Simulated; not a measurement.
Ts I, 117 electrons, occupied as [Rn] 5f14 6d10 7s2 7p5 (a chosen configuration; the ground configuration is not known). Calculated with a radial shooting solver on a logarithmic mesh with Libxc functionals: scalar-relativistic Kohn-Sham, revPBE, spin-polarised, spherical densities, finite nucleus; open shells are filled with parallel spins first (spin-orbit coupling, left out, can overturn this in heavy ions); Fermi nuclear charge, rms radius 6.13 fm (estimated from 0.836 A^(1/3) + 0.57 fm).

Unscreened Slater integrals over Kohn-Sham orbitals (hartree). They are taken over the spin-up orbitals.

integral      value
F0(7p,7p)   0.31824
F2(7p,7p)   0.17207
F0(7p,7s)   0.37060
G1(7p,7s)   0.17364
F0(7p,6d)   0.39161
F2(7p,6d)   0.13145
G1(7p,6d)  0.051722
G3(7p,6d)  0.042946
F0(7s,7s)   0.48047
F0(7s,6d)   0.54263
G2(7s,6d)   0.17833
F0(6d,6d)   0.66711
F2(6d,6d)   0.35961
F4(6d,6d)   0.24438

Derived for the open shells (J is the average intra-shell exchange parameter used in DFT+U). 7p: J = F2/5 = 0.03441 hartree.

Cost: the run behind this needed 0.5 s of wall time on one thread of Arm Neoverse N1. The host was shared with other jobs.
